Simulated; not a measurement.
## Worked example: InH2Cl + C2H2FI → InH2I + C2H2ClF

Species: InH2Cl `[Cl][InH2]`, singlet; C2H2FI `C=C(F)I`, singlet; InH2I `[InH2][I]`, singlet; C2H2ClF (fluorochloroethylene) `C=C(F)Cl`, singlet. The partners trade Cl for I: In–Cl and C–I bonds give way to In–I and C–Cl.

Shapes, held fixed at every level: PBE0-D4/def2-TZVP. Programs: an electronic-structure code. The zero-point and thermal change to 298 K, harmonic and unscaled (PBE0-D4/def2-TZVP), is +1.2 kJ/mol.

At CCSD(T)/def2-TZVPP; 1 Eh = 2625.50 kJ/mol:

```
species  energy (Eh)
 InH2Cl  -650.439428
 C2H2FI  -474.112677
  InH2I  -487.854841
C2H2ClF  -636.703877
```

Problem. Work out ΔH(298 K) of the reaction at this level.

Solution. 
1. Products less reactants: (-487.854841) + (-636.703877) − [(-650.439428) + (-474.112677)] = -0.006613 Eh = -17.4 kJ/mol.
2. With the thermal change: -17.4 + (+1.2) = -16.2 kJ/mol.

Other levels give -32.7 (CCSD(T)/def2-SVP) to -17.6 kJ/mol (B3LYP-D4/def2-TZVPP). No measured value is set beside it here. For atoms past krypton def2 sets carry core potentials with scalar relativity. Outer-core shells of I, In are correlated in most correlated rows, in sets that cover them unevenly.

Cost: 25 timed runs behind this (inputs of 4 to 6 atoms) needed 0.4 to 73 s of wall time each (median 2.5 s), on 2 to 4 threads of Arm Neoverse V1 (where recorded). Some hosts were shared, and the program was a development build.
